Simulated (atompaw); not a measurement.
**hafnium (Hf): PAW (atompaw) pseudisation with PBE, scalar-relativistic reference atom.**

Hf, PAW, made with atompaw 4.2.0.5 (PBE, scalar-relativistic). Core [Kr] 4d10, reference 4f14 5s2 5p6 5d2 6s2 6p0. Waves: 5s (bound): rc 1.55 bohr; 6s (bound): rc 2.90 bohr; 5p (bound): rc 1.85 bohr; 6p (bound, empty): rc 2.90 bohr; 5d (bound): rc 2.90 bohr; 5d channel at 0.55 Ry: rc 2.90 bohr; 4f (bound): rc 1.10 bohr; 4f channel at -0.75 Ry: rc 1.10 bohr. Local part: ultrasoft scheme with l = 4 at 0 Ry, radius 2.80 bohr. Core correction: smooth core density matched at 2.70 bohr. Augmentation charge: sinc compensation charge, radius 2.45 bohr; PAW radius 2.90 bohr; waves and projectors: custom polynom vanderbiltortho.

Calculated quality:

```json
{
 "Cutoffs needed": "200 Ry and over 300 Ry (the cutoffs (Ry, on a coarse ladder) from which the occupation-weighted sum of valence levels, in a spherical-Bessel basis at the reference potential, stays within 10 and 1 mRy of its value at 400 Ry)",
 "Ghost test": "no extra level below or beside the all-electron valence levels (s, p, d, f tested) (spherical-Bessel basis up to 400 Ry, 20 bohr box)",
 "Lowest eigenvalue of the overlap operator": "0.45 (s channel)",
 "Overlap eigenvalues printed by atompaw (projector basis)": "0.245, 0.312, 0.593, 3.59, 18.4, 52.6, 251, 3.03e+03",
 "Share of each valence orbital outside the PAW sphere": "5s 0 %, 6s 64 %, 5p 1 %, 6p 90 %, 5d 30 %, 4f 0 %"
}
```

Generation and tests took about 21 s on one core of a shared server CPU.
